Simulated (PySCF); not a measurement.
Screening by computed properties: pick the candidate that meets the target.

All species are isolated and taken at one optimised geometry, non-relativistic unless stated. Electronic properties by PySCF.

The conformers computed, where there is a choice (atom-mapped SMILES and torsion angles):
- `[CH:1]#[C:2][C@@:3]1([CH:4]=[CH2:5])[SiH2:6][C@@H:7]1[CH3:8]`: C2–C3–C4–C5 10°
- `[CH3:1][O+:2]([CH3:3])[CH2:4][CH2:5][F:6]`: C1–O2–C4–C5 73°, O2–C4–C5–F6 -80°
- `[CH:1]#[C:2][C@@H:3]1[CH2:4][CH2:5][Si@H:6]1[CH:7]=[CH2:8]`: C5–Si6–C7–C8 -138°

Task: Wanted: HOMO energy above -7 eV (PBE0/def2-SVPD) and electronic spatial extent ⟨r²⟩ about the centre of nuclear charge below 1350 bohr² (PBE0/def2-SVPD), at GFN2-xTB geometries. Which candidate meets both?
A. `C#C[C@@]1(C=C)[SiH2][C@@H]1C`
B. `C#C[C@@H]1CC[Si@H]1C=C`
C. `C[O+](C)CCF`
D. `c1(ccccc1[SiH3])C`
E. `n1cc(F)ccc1[SiH3]`

Result: A. Computed values:
```csv
species,HOMO energy,electronic spatial extent ⟨r²⟩ about the centre of nuclear charge
C[O+](C)CCF,-14.49 eV,671 bohr²
n1cc(F)ccc1[SiH3],-7.53 eV,1307 bohr²
c1(ccccc1[SiH3])C,-7.11 eV,1213 bohr²
C#C[C@@H]1CC[Si@H]1C=C,-6.85 eV,1384 bohr²
C#C[C@@]1(C=C)[SiH2][C@@H]1C,-6.17 eV,1186 bohr²
```

Task: Wanted: lowest triplet excitation (Tamm–Dancoff) between 3.8 eV and 4 eV (TDA PBE0/def2-SVPD) and lowest singlet excitation below 7 eV (TDDFT PBE0/def2-SVPD), at GFN2-xTB geometries. Which candidate meets both?
A. `C([C@@]1([SiH2][C@@H]1C)C#C)=C`
B. `FC1=CN=C([SiH3])C=C1`
C. `C(C[O+](C)C)F`
D. `C(#C)[C@H]1[Si@H](C=C)CC1`

Result: B. Computed values:
```
                       species  lowest triplet excitation (Tamm–Dancoff)  lowest singlet excitation
C([C@@]1([SiH2][C@@H]1C)C#C)=C                                   3.69 eV                    4.96 eV
          FC1=CN=C([SiH3])C=C1                                   3.83 eV                    4.54 eV
     C(#C)[C@H]1[Si@H](C=C)CC1                                   4.17 eV                    5.23 eV
                 C(C[O+](C)C)F                                   8.46 eV                    8.89 eV
```

Cost: 5 timed runs behind this (TDDFT PBE0/def2-SVPD; inputs of 14 to 18 atoms) needed 25 to 95 s of wall time each (median 49 s), on one thread of various AMD EPYC and Arm Neoverse processors. The hosts were shared with other jobs.
